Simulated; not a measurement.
Values are calculated unless marked as measured or tabulated.
All-electron atom: the francium ion Fr1.75+ in [Xe] 4f14 5d10 6p6 6s(up 0.75, down 0.5) (fractional occupations, a model configuration). Level of theory: scalar-relativistic Kohn-Sham, PBE, spin-polarised, spherical densities, point nucleus (a radial shooting solver on a logarithmic mesh with Libxc functionals).

Unscreened Slater integrals over Kohn-Sham orbitals (cm^-1). They are taken over the spin-up orbitals.

\begin{tabular}{lr}
integral & value \\ \hline
F0(6p,6p) & 91936 \\
F2(6p,6p) & 50311 \\
F0(6p,6s) & 100700 \\
G1(6p,6s) & 62833 \\
F0(6p,5d) & 112490 \\
F2(6p,5d) & 36772 \\
G1(6p,5d) & 12000 \\
G3(6p,5d) & 10985 \\
F0(6s,6s) & 113910 \\
F0(6s,5d) & 134370 \\
G2(6s,5d) & 24974 \\
F0(5d,5d) & 191600 \\
F2(5d,5d) & 101410 \\
F4(5d,5d) & 68615 \\
\end{tabular}

Run time: the calculation behind this needed 0.29 s (wall time) on one thread (processor not recorded).
